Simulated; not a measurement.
Fr3+, 84 electrons, occupied as [Hg] 6p4.

Method: Dirac Kohn-Sham, PBE, spin-unpolarised, spherical densities, point nucleus; open shells fill j = l - 1/2 first; computed with a radial shooting solver on a logarithmic mesh with Libxc functionals.

Energy parts (hartree):
| part | energy |
|---|---|
| total | -24326.7382 |
| kinetic | 29029.0286 |
| electron-nucleus | -62059.2914 |
| Hartree | 9135.6878 |
| exchange-correlation | -432.1632 |

Orbitals (lengths in bohr, moments of r in powers of bohr; <r^-3> diverges for s and p1/2):
orbital  occ.  eigenvalue (hartree)  <r^-3>  small-component weight
1s1/2       2             -3720.474       -                1.12e-01
2s1/2       2             -680.7280       -                2.61e-02
2p1/2       2             -655.0660       -                2.62e-02
2p3/2       4             -548.1161   28870                2.26e-02
3s1/2       2             -168.6389       -                8.88e-03
3p1/2       2             -157.0331       -                8.83e-03
3p3/2       4             -132.7638    6990                7.78e-03
3d3/2       4             -114.0778    1236                7.67e-03
3d5/2       6             -109.0231   980.6                7.40e-03
4s1/2       2             -41.55772       -                3.14e-03
4p1/2       2             -36.42908       -                3.04e-03
4p3/2       4             -30.28948    1782                2.64e-03
4d3/2       4             -22.03333   291.0                2.43e-03
4d5/2       6             -20.89156   225.1                2.33e-03
4f5/2       6             -10.09964   52.91                1.98e-03
4f7/2       8              -9.81961   49.85                1.94e-03
5s1/2       2              -9.11996       -                9.33e-04
5p1/2       2              -7.23910       -                8.43e-04
5p3/2       4              -5.92284   379.1                7.11e-04
5d3/2       4              -3.21323   47.71                5.26e-04
5d5/2       6              -3.02969   36.32                4.98e-04
6s1/2       2              -1.98669       -                2.06e-04
6p1/2       2              -1.48805       -                1.61e-04
6p3/2       2              -1.28710   57.27                1.32e-04
6d3/2       0              -0.71186   4.964                7.13e-05
7s1/2       0              -0.69537       -                5.33e-05
6d5/2       0              -0.69269   3.845                6.83e-05
5f5/2       0              -0.59604   2.008                1.29e-04
5f7/2       0              -0.58631   1.836                1.23e-04
7p1/2       0              -0.55600       -                4.31e-05

The highest occupied level is 6p3/2 at -35.024 eV. Summed over all electrons, <r^2> = 49.53 bohr^2, which gives a Langevin (diamagnetic) susceptibility term of -39.2 x 10^-6 cm^3/mol.

Cost: the calculation behind this needed 0.24 s of wall time on one thread (processor not recorded).
